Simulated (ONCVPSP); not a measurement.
Pseudopotential generation for Fm: ONCV, revPBE, scalar-relativistic.

ONCVPSP 4.0.1 was run on this input:

```
# ATOM AND REFERENCE CONFIGURATION
# atsym  z   nc   nv     iexc    psfile
  Fm 100.00   14    3  -102130      upf
#
#   n    l    f
    1    0    2.00
    2    0    2.00
    2    1    6.00
    3    0    2.00
    3    1    6.00
    3    2   10.00
    4    0    2.00
    4    1    6.00
    4    2   10.00
    4    3   14.00
    5    0    2.00
    5    1    6.00
    5    2   10.00
    6    0    2.00
    5    3   12.00
    6    1    6.00
    7    0    2.00
#
# PSEUDOPOTENTIAL AND OPTIMIZATION
# lmax
    3
#
#   l,   rc,      ep,       ncon, nbas, qcut
    0    3.20    0.00    3    7    2.40
    1    2.05    0.00    4    7    6.60
    2    3.40    0.02    4    9    3.10
    3    1.05    0.00    3    7   10.40
#
# LOCAL POTENTIAL
# lloc, lpopt,  rc(5),   dvloc0
    4    5    0.90    2.00
#
# VANDERBILT-KLEINMAN-BYLANDER PROJECTORs
# l, nproj, debl
    0    2    3.90
    1    1    0.40
    2    3    2.70
    3    2    3.50
#
# MODEL CORE CHARGE
# icmod, fcfact, rcfact
    1    0.45    0.00
#
# LOG DERIVATIVE ANALYSIS
# epsh1, epsh2, depsh
   -2.00    5.00    0.02
#
# OUTPUT GRID
# rlmax, drl
    6.00    0.01
#
# TEST CONFIGURATIONS
# ncnf
    4
# nvcnf
#   n    l    f
    3
    5    3   12.00
    6    1    6.00
    7    0    1.00
#
    3
    5    3   12.00
    6    1    6.00
    7    0    0.00
#
    3
    5    3   11.00
    6    1    6.00
    7    0    0.00
#
    3
    5    3   10.00
    6    1    6.00
    7    0    0.00
#
```

Command:

```bash
oncvpsp.x < Fm.dat > Fm.out
```

The program printed (shortened: citation, most of the input echo, consistency checks and plot data are left out):

```
ONCVPSP  (Optimized Norm-Conservinng Vanderbilt PSeudopotential)
scalar-relativistic version 4.0.1

#   n    l    f        energy (Ha)
    1    0    2.00    -5.2550409E+03
    2    0    2.00    -1.0153686E+03
    2    1    6.00    -8.1374615E+02
    3    0    2.00    -2.6293488E+02
    3    1    6.00    -2.0810158E+02
    3    2   10.00    -1.6705656E+02
    4    0    2.00    -7.0085542E+01
    4    1    6.00    -5.2268075E+01
    4    2   10.00    -3.6627754E+01
    4    3   14.00    -2.0810193E+01
    5    0    2.00    -1.6066182E+01
    5    1    6.00    -1.0365424E+01
    5    2   10.00    -5.0149670E+00
    6    0    2.00    -2.2064620E+00
    5    3   12.00    -1.8171203E-01
    6    1    6.00    -9.1407308E-01
    7    0    2.00    -1.4594446E-01

Reference configufation results
  iterations    36
  all-electron total energy (Ha)   -3.47343254D+04

Begin loop to  construct optimized pseudo wave functions
and semi-local pseudopoentials for all angular momenta

   Wellstate for l =  0  n = 11
     eigenvalue =   3.7541
     asymptotic potential =   4.2541
     half-point radius =  5.5704

Calculating optimized projector #   1

 for l=   0

    Fraction of norm inside rc  0.353242
    Optimizing pswf for qcut=   2.39 a_B^-1,  ecut=   2.87 Ha
    Residual kinetic energy error=  9.63D-05 Ha

    Energy error per electron        Cutoff
         Ha          eV             Ha
         0.01000     0.27211        1.24
         0.00100     0.02721        2.12
         0.00010     0.00272        2.96
         0.00001     0.00027       12.36

Calculating optimized projector #   2

 for l=   0

    Fraction of norm inside rc  0.148758
    Optimizing pswf for qcut=   2.39 a_B^-1,  ecut=   2.87 Ha
    Residual kinetic energy error=  3.01D-01 Ha

    Energy error per electron        Cutoff
         Ha          eV             Ha
         0.01000     0.27211       17.27
         0.00100     0.02721       29.17
         0.00010     0.00272       62.96

Calculating optimized projector #   1

 for l=   1

    Fraction of norm inside rc  0.810701
    Optimizing pswf for qcut=   6.60 a_B^-1,  ecut=  21.77 Ha
    Residual kinetic energy error=  1.89D-06 Ha

    Energy error per electron        Cutoff
         Ha          eV             Ha
         0.01000     0.27211       10.09
         0.00100     0.02721       14.74
         0.00010     0.00272       17.82
         0.00001     0.00027       20.00

WARNING wellstate: localized bound state found for n= 6 l= 2
WARNING this state with energy -0.01644941
WARNING will be used for the first projector

   Wellstate for l =  2  n = 10
     eigenvalue =   2.6836
     asymptotic potential =   3.1836
     half-point radius =  6.3245

   Wellstate for l =  2  n = 11
     eigenvalue =   5.3836
     asymptotic potential =   5.8836
     half-point radius =  5.3392

Calculating optimized projector #   1

 for l=   2

    Fraction of norm inside rc  0.424345
    Optimizing pswf for qcut=   3.10 a_B^-1,  ecut=   4.80 Ha
    Residual kinetic energy error=  2.98D-04 Ha

    Energy error per electron        Cutoff
         Ha          eV             Ha
         0.01000     0.27211        3.09
         0.00100     0.02721        4.19
         0.00010     0.00272        8.00
         0.00001     0.00027       25.10

Calculating optimized projector #   2

 for l=   2

    Fraction of norm inside rc  0.163138
    Optimizing pswf for qcut=   3.10 a_B^-1,  ecut=   4.80 Ha
    Residual kinetic energy error=  4.14D-02 Ha

    Energy error per electron        Cutoff
         Ha          eV             Ha
         0.01000     0.27211        5.77
         0.00100     0.02721       23.30
         0.00010     0.00272       33.37
         0.00001     0.00027       41.48

Calculating optimized projector #   3

 for l=   2

    Fraction of norm inside rc  0.178945
    Optimizing pswf for qcut=   3.10 a_B^-1,  ecut=   4.80 Ha
    Residual kinetic energy error=  1.54D+00 Ha

    Energy error per electron        Cutoff
         Ha          eV             Ha
         0.01000     0.27211        8.56
         0.00100     0.02721       11.06
         0.00010     0.00272       22.48
         0.00001     0.00027       41.28

   Wellstate for l =  3  n =  7
     eigenvalue =   3.3183
     asymptotic potential =   3.8183
     half-point radius =  3.0084

Calculating optimized projector #   1

 for l=   3

    Fraction of norm inside rc  0.540402
    Optimizing pswf for qcut=  10.39 a_B^-1,  ecut=  53.95 Ha
    Residual kinetic energy error=  1.17D-02 Ha

    Energy error per electron        Cutoff
         Ha          eV             Ha
         0.01000     0.27211       55.02
         0.00100     0.02721      187.44
         0.00010     0.00272      329.91

Calculating optimized projector #   2

 for l=   3

    Fraction of norm inside rc  0.055712
    Optimizing pswf for qcut=  10.39 a_B^-1,  ecut=  53.95 Ha
    Residual kinetic energy error=  5.84D-03 Ha

    Energy error per electron        Cutoff
         Ha          eV             Ha
         0.01000     0.27211       51.25
         0.00100     0.02721       68.67
         0.00010     0.00272      145.60
         0.00001     0.00027      269.53

Construct Vanderbilt / Kleinmman-Bylander projectors

B matrix Hermiticity error, ll=   0
   1   2   -1.1047E-04

  Orthonormal projector coefficients  2.3323E+01  2.1751E+00

B matrix Hermiticity error, ll=   2
   1   2   -6.9824E-05
   1   3    2.2032E-04
   2   3    1.4896E-04

  Orthonormal projector coefficients -1.0412E+02  4.2330E+00 -9.3721E-01

B matrix Hermiticity error, ll=   3
   1   2   -7.9624E-04

  Orthonormal projector coefficients -2.1796E+01 -1.0337E+01

Model core correction analysis
  based on d2Exc/dn_idn_j

d2excae - all-electron derivatives

   -1.528430D-02   -1.045201D-02   -1.323957D-03
   -1.044232D-02   -1.982455D-02   -2.574230D-03
   -1.565777D-03   -3.351968D-03   -6.817660D-03

d2excps - pseudofunction derivatives with no core correction

   -2.785860D-02   -1.439771D-02   -1.100148D-03
   -1.438791D-02   -2.142119D-02   -3.197198D-03
   -1.345497D-03   -3.987661D-03   -6.932724D-03

rms 2nd derivative error    4.627247E-03

Polynomial model core charge

d2excps - pseudofunction derivatives with core correction

   -1.722919D-02   -1.146873D-02   -1.073409D-03
   -1.145909D-02   -1.901305D-02   -3.134244D-03
   -1.314909D-03   -3.912296D-03   -6.762356D-03

rms 2nd derivative error    8.984572E-04

Pseudoatom total energy -130.562121

Diagnostic tests using Vanderbilt-Kleinman-Bylander pseudopotentials
  1 or more projectors used as specified by nproj input data

   l    rcore       rmatch      e in        delta e   norm test  slope test

   0   3.2022624   3.2994900  -0.1459445   0.0000084   1.0000856   1.0011464
   0   3.2022624   3.2994900   3.7540555   0.0002032   1.0008032   1.0008032

   1   2.0568676   2.1193186  -0.9140731  -0.0000027   0.9999968   1.0000045

   2   3.4200677   3.5239084  -0.0164494   0.0000001   0.9999759   0.9999709
   2   3.4200677   3.5239084   2.6835506   0.0000086   1.0002846   1.0002846
   2   3.4200677   3.5239084   5.3835506   0.0000014   0.9996098   0.9996098

   3   1.0525252   1.0844821  -0.1817120  -0.0004152   1.0001699   0.9994329
   3   1.0525252   1.0844821   3.3182880  -0.0002565   1.0011048   1.0011048

 Testing for bound ghosts
   n   l    E NL Schr. Eq   E Basis Diag.   E Cutoff

       0                      -14.626029     18.20  WARNING - GHOST(-)
   1   0       -0.145936       -0.144572     18.20

       1                       -9.070315     36.71  WARNING - GHOST(-)
   2   1       -0.914076       -0.914023     36.71

       2                     -106.722699     47.31  WARNING - GHOST(-)
   3   2       -0.016449       -0.012133     47.31

   4   3       -0.182127       -0.166199    266.87

 Testing for highly-localized positive-energy ghosts
       l    <radius>/rc     E Basis Diag.   E Cutoff

       0        0.303319        0.081344     18.20  WARNING - GHOST(+)

Test configuration 0

   n   l     f        eae           eps        diff
   1   0  2.0000-5255.04085300
   2   0  2.0000-1015.36863488
   2   1  6.0000 -813.74614962
   3   0  2.0000 -262.93488417
   3   1  6.0000 -208.10157783
   3   2 10.0000 -167.05656204
   4   0  2.0000  -70.08554187
   4   1  6.0000  -52.26807532
   4   2 10.0000  -36.62775400
   4   3 14.0000  -20.81019285
   5   0  2.0000  -16.06618171
   5   1  6.0000  -10.36542424
   5   2 10.0000   -5.01496698
   6   0  2.0000   -2.20646196
   5   3 12.0000   -0.18171203   -0.18212721   -4.15D-04
   6   1  6.0000   -0.91407308   -0.91407583   -2.75D-06
   7   0  2.0000   -0.14594446   -0.14593606    8.40D-06

    Total energies and differences
      AE_ref= -3.47343254D+04  AE_tst= -3.47343254D+04  dif=  0.00D+00
      PS_ref= -1.30562121D+02  PS_tst= -1.30562121D+02  dif=  2.84D-14
      PSP excitation error= -2.84D-14

Test configuration 1

   n   l     f        eae           eps        diff
   1   0  2.0000-5255.29092007
   2   0  2.0000-1015.61781193
   2   1  6.0000 -813.99533298
   3   0  2.0000 -263.18329457
   3   1  6.0000 -208.34998130
   3   2 10.0000 -167.30498340
   4   0  2.0000  -70.33405930
   4   1  6.0000  -52.51660904
   4   2 10.0000  -36.87627869
   4   3 14.0000  -21.05863772
   5   0  2.0000  -16.31479353
   5   1  6.0000  -10.61423078
   5   2 10.0000   -5.26411106
   6   0  2.0000   -2.45787075
   5   3 12.0000   -0.43145669   -0.42932009    2.14D-03
   6   1  6.0000   -1.16493163   -1.16367233    1.26D-03
   7   0  1.0000   -0.34620029   -0.34642312   -2.23D-04

    Total energies and differences
      AE_ref= -3.47343254D+04  AE_tst= -3.47340819D+04  dif=  2.43D-01
      PS_ref= -1.30562121D+02  PS_tst= -1.30318443D+02  dif=  2.44D-01
      PSP excitation error= -2.12D-04

Test configuration 2

psatom: WARNING lschvkbb convergence error n,l,iter=   1   0  45
ea(ii),et,emin,emax -4.924463E-01 -5.416909E-01 -5.416909E-01 -5.416909E-01
run_config: WARNING for fully non-local PS atom, stg. 1
 WARNING no output for configuration 3

Test configuration 3

psatom: WARNING lschvkbb convergence error n,l,iter=   1   0  14
ea(ii),et,emin,emax -2.750730E-01 -3.025803E-01 -3.025803E-01 -3.025803E-01
run_config: WARNING for fully non-local PS atom, stg. 1
 WARNING no output for configuration 4

Test configuration 4

psatom: WARNING lschvkbb convergence error n,l,iter=   4   3   3
ea(ii),et,emin,emax -1.821272E-01 -2.003399E-01 -2.003399E-01 -2.003399E-01
run_config: WARNING for fully non-local PS atom, stg. 1
 WARNING no output for configuration 5
```

Note: ghosts flagged at negative energy: s at -398.0 eV, p at -246.8 eV, d at -2904.1 eV; GHOST(+) flagged for s at 2.21 eV. A true bound ghost makes a file unfit for plane-wave use.

The run took about 8.8 s on one core of a shared server CPU.
